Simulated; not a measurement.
The numbers below are computed, except where a source is named.
Ionisation of the francium ion Fr3+, [Hg] 6p4, to [Hg] 6p3 as the strength of local exchange is varied. Level of theory: Dirac Kohn-Sham, Slater X-alpha exchange (alpha = 2/3 is LDA exchange), no correlation, spin-unpolarised, spherical densities, point nucleus; open shells fill j = l - 1/2 first (a radial shooting solver on a logarithmic mesh with Libxc functionals).

alpha  E(Fr3+) (hartree)  exchange (hartree)  IE (eV)  -e of the level emptied (eV)  <r> of it (bohr)
0.589        -24257.3132           -361.8026   37.833                32.776 (6p3/2)             2.181
0.667        -24305.2728           -410.5177   38.986                33.893 (6p3/2)             2.154
0.668        -24305.8883           -411.1435   39.001                33.908 (6p3/2)             2.154
0.718        -24336.6818           -442.4713   39.749                34.634 (6p3/2)             2.137
0.83         -24405.7991           -512.9251   41.451                36.288 (6p3/2)             2.100
0.861        -24424.9639           -532.4940   41.928                36.752 (6p3/2)             2.091

NIST Atomic Spectra Database: 39 +/- 1.7 eV (theoretical). The Delta-SCF value meets it near alpha = 0.67. Spin polarisation and multiplet splitting are left out, so open shells lie too high by an amount that depends on their filling.

Beside tabulated values, note that spin-unpolarised runs miss the spin-polarisation part of the exchange energy of open shells.

Timing: 12 timed runs behind this took 0.19 to 0.2 s of wall time each (median 0.19 s), on one thread (processor not recorded).
